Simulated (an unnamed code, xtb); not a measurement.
One start, two levels: TiF3Cl, start shape: square pyramidal with the centre at the apex.

```xyz
5

Ti     0.1577     0.5089     0.5421
F     -0.2215     1.3378    -1.3782
F     -1.9493     0.2524     0.4273
F     -0.0182    -1.4968     1.2237
Cl     2.0313    -0.6023    -0.8149
```
Charge 0, spin multiplicity 1.

With GFN2-xTB in xtb the first stationary point (minimum) lies 4.60 eV below the start; the intended bonds are there, in a shape that is tetrahedral; point group C3v.

Q: What does PBE0-D3(BJ)/def2-TZVP, restricted (unnamed code) give from the same start?

A: The same connectivity: the first stationary point (minimum) lies 7.50 eV below the start; the intended bonds are there, in a shape that is tetrahedral; point group C3v.
Bond lengths (Å): Ti1–F2 1.736, Ti1–F3 1.736, Ti1–F4 1.736, Ti1–Cl5 2.175; angles (°): F2–Ti1–F3 109.2, F2–Ti1–F4 109.2, F2–Ti1–Cl5 109.7, F3–Ti1–F4 109.2, F3–Ti1–Cl5 109.7, F4–Ti1–Cl5 109.7.  Bonds are judged by distance (1.2 times the sum of covalent radii, 1.32 for bridging hydrogen, 1.5 where pieces are held stiffly; atoms across a flat four-ring of two O, N, S or halogen bridges, and doubly bridged s-block atoms, are not joined).
